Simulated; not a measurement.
The numbers below are computed, except where a source is named.
Mean radius of the outermost occupied orbital (bohr) across the periodic table, ions of charge +1 in their NIST ground configurations, period by period with the f blocks last; some elements are not shown. Level of theory: scalar-relativistic Kohn-Sham, r2SCAN, spin-polarised, spherical densities, finite nucleus; open shells are filled with parallel spins first (spin-orbit coupling, left out, can overturn this in heavy ions); meta-GGA in the generalised Kohn-Sham scheme; Fermi nuclear charge, rms radius of each element as measured or else 0.836 A^(1/3) + 0.57 fm (a radial shooting solver on a logarithmic mesh with Libxc functionals).

Li 0.575(1s)  Be 2.26(2s)  B 1.79(2s)  C 1.49(2p)  N 1.28(2s)  O 1.12(2s)  F 1.02(2p)  Ne 0.893(2p)
Mg 2.78(3s)  Al 2.39(3s)  Si 2.44(3p)  P 2.11(3p)  S 1.87(3p)  Cl 1.73(3p)  Ar 1.56(3p)
K 1.42(3p)  Ca 3.61(4s)  Sc 3.33(4s)  Ti 3.13(4s)  V 1.50(3d)  Cr 1.37(3d)  Mn 2.73(4s)  Fe 2.64(4s)  Co 1.17(3d)  Ni 1.08(3d)  Cu 1.01(3d)  Zn 2.39(4s)  Ga 2.22(4s)  Ge 2.52(4p)  As 2.28(4p)  Se 2.09(4p)  Br 1.97(4p)  Kr 1.83(4p)
Rb 1.71(4p)  Sr 3.91(5s)  Zr 3.36(5s)  Nb 2.01(4d)  Mo 1.85(4d)  Tc 2.93(5s)  Ru 1.67(4d)  Rh 1.55(4d)  Pd 1.46(4d)  Ag 1.38(4d)  Cd 2.63(5s)  In 2.48(5s)  Sn 2.87(5p)  Sb 2.64(5p)  Te 2.45(5p)  I 2.33(5p)  Xe 2.19(5p)
Cs 2.07(5p)  Ba 4.36(6s)  Lu 3.30(6s)  Hf 3.18(6s)  Ta 2.99(6s)  W 2.87(6s)  Re 2.77(6s)  Os 2.69(6s)  Ir 2.63(6s)  Pt 1.64(5d)  Au 1.56(5d)  Hg 2.48(6s)  Tl 2.37(6s)  Pb 2.97(6p)  Bi 2.76(6p)  Po 2.59(6p)  At 2.48(6p)  Rn 2.35(6p)
Fr 2.23(6p)  Ra 4.32(7s)  Lr 3.21(7s)  Rf 3.08(7s)  Db 2.97(7s)  Sg 2.88(7s)  Bh 2.80(7s)  Hs 2.73(7s)
La 2.85(5d)  Ce 2.79(5d)  Pr 4.07(6s)  Nd 4.01(6s)  Pm 3.95(6s)  Sm 3.89(6s)  Eu 3.84(6s)  Gd 3.60(6s)  Tb 3.75(6s)  Dy 3.71(6s)  Ho 3.67(6s)  Er 3.63(6s)  Tm 3.60(6s)  Yb 3.56(6s)
Ac 3.98(7s)  Th 3.81(7s)  Pa 3.85(7s)  U 3.80(7s)  Np 3.65(7s)  Pu 3.75(7s)  Am 3.70(7s)  Cm 3.61(7s)  Bk 3.62(7s)  Cf 3.58(7s)  Es 3.54(7s)  Fm 3.50(7s)  Md 3.47(7s)  No 3.43(7s)

Cost: 104 timed runs behind this took 0.05 to 2.5 s of wall time each (median 0.15 s), on one thread (processor not recorded).
